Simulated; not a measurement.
Values are calculated unless marked as measured or tabulated.
Problem. These are the eigenvalues of the occupied orbitals of an atom or ion with whole-number occupations (hartree). Code: a radial shooting solver on a logarithmic mesh with Libxc functionals. Model: Dirac Kohn-Sham, BLYP, spin-unpolarised, spherical densities, finite nucleus; Fermi nuclear charge, rms radius of each element as measured or else 0.836 A^(1/3) + 0.57 fm.

| orbital | eigenvalue |
|---|---|
| 1s1/2 | -4997.475 |
| 2s1/2 | -982.3447 |
| 2p1/2 | -951.8015 |
| 2p3/2 | -758.2027 |
| 3s1/2 | -276.0518 |
| 3p1/2 | -261.8370 |
| 3p3/2 | -216.3784 |
| 3d3/2 | -193.9196 |
| 3d5/2 | -185.0354 |
| 4s1/2 | -94.97878 |
| 4p1/2 | -88.37831 |
| 4p3/2 | -75.95797 |
| 4d3/2 | -65.48800 |
| 4d5/2 | -63.23202 |
| 4f5/2 | -49.47981 |
| 4f7/2 | -48.84745 |
| 5s1/2 | -42.96105 |
| 5p1/2 | -40.10672 |
| 5p3/2 | -36.28484 |

Which element is it, and in what charge state? The configuration may be excited. Open shells, if any, fill j = l - 1/2 first.

Solution. Z = 98, californium, charge +30: Cf30+ in [Xe] 4f14. The list shows which subshells hold electrons but not how many an open one holds; the 1s level, -4997.5 hartree, gives Z - s = 100.0 by -(Z - s)^2/2, which with screening and relativity narrows Z to a few neighbours, and the depths of the outer levels then fix element, charge and occupations together.

Run time: the run behind this took 0.13 s on one thread (processor not recorded).
